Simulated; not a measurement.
Species: SnHBrF, charge 0, doublet. SnHBrF (SMILES [SnH]([Br])[F], doublet).
B3LYP-D3(BJ)/def2-TZVP minimum from the program:
```xyz
4

Sn    -0.7802     0.3155     0.2950
F     -0.8380     1.7305    -1.0336
Br     1.3467    -0.9298    -0.2071
H     -0.5795     1.1926     1.8020
```
Charge 0, spin multiplicity 2.

Property: atomisation energy (electronic, to ground-state atoms), in kcal/mol. UHF or UKS for unpaired electrons; spin-orbit terms are left out. Cores are frozen in correlated methods (noble-gas shells, and filled d and f shells in the p block). Past Kr the def2 sets carry scalar-relativistic core potentials. CBS(X,Y): correlation extrapolated as X^-3, Hartree-Fock from the larger set. A bracket is a step between two methods taken in the basis named. For partners of very few electrons the exact lower level stands in for a higher one. Spin-orbit terms, left out, reach several kcal/mol for Br and I, and more for heavier atoms.

CCSD(T)/CBS(def2-TZVPP,def2-QZVPP) + [CCSDT(Q) - CCSD(T)]/def2-SVP gives 234.2 kcal/mol.

How far off this value is PBE/def2-TZVPD, in which direction, and how far these levels: PBE0/def2-TZVPD, wB97M-V/def2-TZVPD, B2PLYP/def2-TZVPD, CCSD(T)/CBS(def2-TZVPP,def2-QZVPP)?

PBE gives 235.4 kcal/mol, 1.2 kcal/mol above it. Differences of the others: PBE0/def2-TZVPD -8.8; wB97M-V/def2-TZVPD -6.9; B2PLYP/def2-TZVPD -8.4; CCSD(T)/CBS(def2-TZVPP,def2-QZVPP) -0.8 kcal/mol.
